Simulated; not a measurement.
A set of 12 reactions (redistribution), with CCSD(T)/CBS values in kJ/mol:

```csv
reaction,ΔE
`C[NH][Al]([F])[F]` + `[OH][GeH]([Cl])[Cl]` → `[OH][Al]([F])[F]` + `C[NH][GeH]([Cl])[Cl]`,-27.2
`[NH2][Zr]([NH2])([F])[I]` + `[NH2][Sn]([Cl])([Cl])[Cl]` → `[NH2][Zr]([F])([Cl])[I]` + `[NH2][Sn]([NH2])([Cl])[Cl]`,-24.1
`C[O][In]([F])[F]` + `[NH2][K]` → `[NH2][In]([F])[F]` + `C[O][K]`,-90.3
`C[SiH](C)[SnH3]` + `[SiH3]/N=[CH]\[GeH3]` → `[SiH3]/N=[CH]\[SnH3]` + `C[SiH](C)[GeH3]`,11.2
`[OH][SnH2][SeH]` + `[OH][SnH2][Cl]` → `[OH][SnH2][OH]` + `[Cl][SnH2][SeH]`,-1.7
`F[CH2][AlH][GeH3]` + `BO[SiH2]Br` → `F[CH2][AlH][Br]` + `BO[SiH2][GeH3]`,-49.9
`C=C[SiH2]Cl` + `C[SiH](N)[GaH2]` → `C=C[SiH](N)Cl` + `C[SiH2][GaH2]`,-26.5
`C[BH][AlH][AlH2]` + `F[SiH](F)[SeH]` → `CB[SiH](F)F` + `[AlH2][AlH][SeH]`,-76.6
`C=[CH][AlH][F]` + `O[SiH2][Si](F)(Cl)Cl` → `O[SiH2][AlH][F]` + `C=C[Si](F)(Cl)Cl`,-1.2
`C=[CH][GaH][Cl]` + `[OH][GeH2][SiH](O)F` → `[F][GaH][Cl]` + `C=C[SiH](O)[GeH2][OH]`,53.7
`O[SiH2]C[SiH](O)F` + `CO[SiH](C)O` → `C[Si@H](O)O[Si@@H](O)F` + `CC[SiH2]O`,-160.7
`[F][Sn]([SiH3])([Cl])[Cl]` + `[SiH3]CN[SiH2]Cl` → `[SiH3][Sn]([Cl])([Cl])[Cl]` + `F[SiH2]NC[SiH3]`,-71.8
```

Calculated with an electronic-structure code (gas phase, PBE0-D4/def2-TZVP geometries, no zero-point term in ΔE). CCSD(T)/CBS adds triple-zeta CCSD(T) − MP2 to the extrapolated MP2 energy (def2 sets, frozen cores). This one scheme is used for every species. Double bonds are as drawn, so ΔE can hold a change between cis and trans. Functionals use def2-TZVPP. def2 core potentials past Kr. For Br, Ga, Ge, I, In, K, Se, Sn, Zr outer-core shells are correlated without core-valence functions, which leaves a few kJ/mol of doubt a bond. Scalar relativity is left out up to krypton. Each species was taken in one conformer, which may not be the lowest.

(1) Give the mean, mean absolute and largest difference (level minus CCSD(T)/CBS, kJ/mol) for: PBE0-D4, ωB97X-V, B2PLYP, r2SCAN, PBE0, HF/def2-TZVPP, MP2/def2-TZVPP, SCS-MP2/def2-TZVPP, CCSD/def2-TZVPP, CCSD(T)/def2-TZVPP, HF/def2-QZVPP, MP2/def2-QZVPP, SCS-MP2/def2-QZVPP, HF/CBS(def2). (Best estimate.)

The largest T1 diagnostic in the set is 0.017, for `C[O][In]([F])[F]` (customary mark 0.02).

CCSD(T)/CBS is a level of theory with its own doubt, and the functionals carry their triple-zeta basis error, so these figures describe this set and don't rank the functionals.

## Answers

(1) The program gave:
| level | mean | mean absolute | largest |
| --- | --- | --- | --- |
| PBE0-D4 | 0.5 | 3.7 | 10.1 |
| ωB97X-V | 0.5 | 3.0 | -7.8 |
| B2PLYP | 0.3 | 1.9 | 5.5 |
| r2SCAN | 0.5 | 3.6 | 6.9 |
| PBE0 | 1.2 | 3.9 | 10.1 |
| HF/def2-TZVPP | -0.5 | 4.3 | -9.5 |
| MP2/def2-TZVPP | -1.9 | 2.2 | -5.4 |
| SCS-MP2/def2-TZVPP | -1.0 | 1.7 | -3.9 |
| CCSD/def2-TZVPP | -0.8 | 1.3 | 2.4 |
| CCSD(T)/def2-TZVPP | -0.9 | 1.6 | -4.6 |
| HF/def2-QZVPP | -0.2 | 4.1 | -11.3 |
| MP2/def2-QZVPP | -1.3 | 1.9 | -4.0 |
| SCS-MP2/def2-QZVPP | -0.4 | 1.4 | -3.8 |
| HF/CBS(def2) | -0.1 | 4.1 | -11.5 |

Wall-clock times of runs on species here (4 to 14 atoms): PBE0-D4/def2-TZVPP single point (48 runs), 1.1 to 14 s each on 2 to 4 threads, plus one NVIDIA H100 GPU for 6 of the runs; wB97X-V/def2-TZVPP single point (48 runs), 2.1 to 30 s each on 2 to 4 threads, plus one NVIDIA H100 GPU for 6 of the runs; MP2/def2-QZVPP single point (45 runs), 3.3 to 54 s each on 2 to 4 threads, plus one NVIDIA H100 GPU for 8 of the runs; PBE0-D4/def2-TZVP relaxation (48 runs), 8 s to 3.9 min each on 2 to 4 threads, plus one NVIDIA H100 GPU for 6 of the runs; CCSD(T)/def2-TZVPP single point (48 runs), 3.2 s to 9 min each on 2 to 4 threads, plus one NVIDIA H100 GPU for 11 of the runs; PBE0-D4/def2-TZVP vibrational analysis (35 runs), 18 s to 8.9 min each on 2 to 4 threads. They ran on various AMD EPYC, Arm Neoverse and Intel Xeon processors (where recorded). Some hosts and some GPUs were shared with other jobs. The program was a development build.
